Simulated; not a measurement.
Results of a calculation; reference values are marked as such.
Dispersion coefficients C6 (hartree bohr^6) between ground-configuration atoms and ions, from the Casimir-Polder integral (3/pi) of alpha_A(iw) alpha_B(iw). Level of theory: scalar-relativistic Kohn-Sham, LDA (Slater exchange, VWN5 correlation), spin-polarised, spherical densities, finite nucleus; open shells are filled with parallel spins first (spin-orbit coupling, left out, can overturn this in heavy ions); Fermi nuclear charge, rms radius of each element as measured or else 0.836 A^(1/3) + 0.57 fm (a radial shooting solver on a logarithmic mesh with Libxc functionals). Response by self-consistent Sternheimer equations with the Hartree and adiabatic LDA kernel, the relativistic mass of each level held fixed and spin-orbit coupling left out. For heavy and open-shell atoms this level of theory can miss by tens of per cent.

C6,Pt,Au+,Hg2+,Tl3+,Pb4+,Bi5+,At7+,Rn8+
Pt,363.6,,,,,,,
Au+,189.1,106.6,,,,,,
Hg2+,127.0,74.77,53.75,,,,,
Tl3+,92.33,56.01,40.97,31.64,,,,
Pb4+,70.64,43.79,32.46,25.32,20.44,,,
Bi5+,56.02,35.31,26.44,20.80,16.90,14.05,,
At7+,37.95,24.48,18.61,14.82,12.17,10.20,7.517,
Rn8+,32.09,20.88,15.96,12.77,10.53,8.859,6.564,5.745

Static polarisabilities (bohr^3): Pt ([Xe] 4f14 5d9 6s1) 37.71, Au+ ([Xe] 4f14 5d10) 14.24, Hg2+ ([Xe] 4f14 5d10) 8.157, Tl3+ ([Xe] 4f14 5d10) 5.377, Pb4+ ([Xe] 4f14 5d10) 3.848, Bi5+ ([Xe] 4f14 5d10) 2.907, At7+ ([Xe] 4f14 5d10) 1.843, Rn8+ ([Xe] 4f14 5d10) 1.522. The combination rule 2 Ca Cb / ((alpha_b/alpha_a) Ca + (alpha_a/alpha_b) Cb) gives 26.60 for Rn8+-Pt, against 32.09 from the integral.

Run times: 8 timed runs behind this took 1.4 to 5 s of wall time each (median 1.6 s), on one thread (processor not recorded).
